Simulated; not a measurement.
Species: the thorium ion Th3+. Configuration: [Rn] 5f1. Calculated with a radial shooting solver on a logarithmic mesh with Libxc functionals: scalar-relativistic Kohn-Sham, BLYP, spin-unpolarised, spherical densities, finite nucleus; Fermi nuclear charge, rms radius 5.7848 fm.

Normalised radial functions P(r) = r R(r), r in bohr:

| r | 6p | 5f |
|---|---|---|
| 0.0008626 | 0.0015 | 0.0000 |
| 0.001339 | 0.0031 | 0.0000 |
| 0.002096 | 0.0063 | 0.0000 |
| 0.003255 | 0.0127 | 0.0000 |
| 0.005054 | 0.0249 | 0.0000 |
| 0.007848 | 0.0470 | 0.0000 |
| 0.01219 | 0.0830 | 0.0002 |
| 0.01907 | 0.1300 | 0.0009 |
| 0.02961 | 0.1585 | 0.0041 |
| 0.04598 | 0.1052 | 0.0165 |
| 0.0714 | -0.0727 | 0.0572 |
| 0.1109 | -0.2189 | 0.1584 |
| 0.1721 | -0.0116 | 0.3164 |
| 0.2694 | 0.3080 | 0.3805 |
| 0.4183 | -0.0516 | 0.1082 |
| 0.6495 | -0.4615 | -0.4355 |
| 1.009 | 0.1822 | -0.8056 |
| 1.566 | 0.8562 | -0.7463 |
| 2.451 | 0.5809 | -0.4321 |
| 3.806 | 0.1308 | -0.1493 |
| 5.909 | 0.0071 | -0.0214 |

6p: eigenvalue -42.651 eV, 4 radial nodes at r = 0.0613, 0.174, 0.404, 0.927 bohr, <r> = 1.87 bohr, 90 % of the charge inside 2.68 bohr. 5f: eigenvalue -22.504 eV, 1 radial node at r = 0.461 bohr, <r> = 1.59 bohr, 90 % of the charge inside 2.57 bohr.

Cost: the run behind this needed 0.18 s (wall time) on one thread (processor not recorded).
